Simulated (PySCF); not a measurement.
Stepwise substitution at one centre (Ge Cl-OCH3). Isolated molecules, 0 K electronic values unless said otherwise. One relaxed conformer stands for each flexible species; it need not be the lowest. Strings in code marks are SMILES.

The HOMO–LUMO gap from two functionals at the same geometries (PBE0-D3(BJ)/def2-SVP), both in PySCF: PBE-D3(BJ)/def2-TZVP and B3LYP-D3(BJ)/def2-TZVP. B3LYP has the VWN-RPA correlation part, as in Gaussian. 

```
species                                                                                                 PBE-D3(BJ)/def2-TZVP (eV)
------------------------------------------------------------------------------------------------------  -------------------------
0 of 4 Cl replaced by OCH3                                                                                                   4.89
1 of 4 Cl replaced by OCH3 (`C[O][Ge]([Cl])([Cl])[Cl]`)                                                                      4.58
2 of 4 Cl replaced by OCH3 (`[Cl][Ge]([Cl])([O]C)[O]C` (C–O–Ge–Cl torsion 58°, Cl–Ge–O–C torsion 58°))                       4.95
3 of 4 Cl replaced by OCH3 (`[O]([Ge]([O]C)([Cl])[O]C)C`)                                                                    5.41
```

What does B3LYP-D3(BJ)/def2-TZVP give for each?


- 0 of 4 Cl replaced by OCH3: 6.70
- 1 of 4 Cl replaced by OCH3 (`C[O][Ge]([Cl])([Cl])[Cl]`): 6.62
- 2 of 4 Cl replaced by OCH3 (`[Cl][Ge]([Cl])([O]C)[O]C` (C–O–Ge–Cl torsion 58°, Cl–Ge–O–C torsion 58°)): 7.04
- 3 of 4 Cl replaced by OCH3 (`[O]([Ge]([O]C)([Cl])[O]C)C`): 7.54
Over these rows, drawn at random from the members with no instability flagged (it was tested for open shells, ions and some series alone), PBE minus B3LYP-D3(BJ): mean -2.02 eV, from -2.13 eV to -1.81 eV.
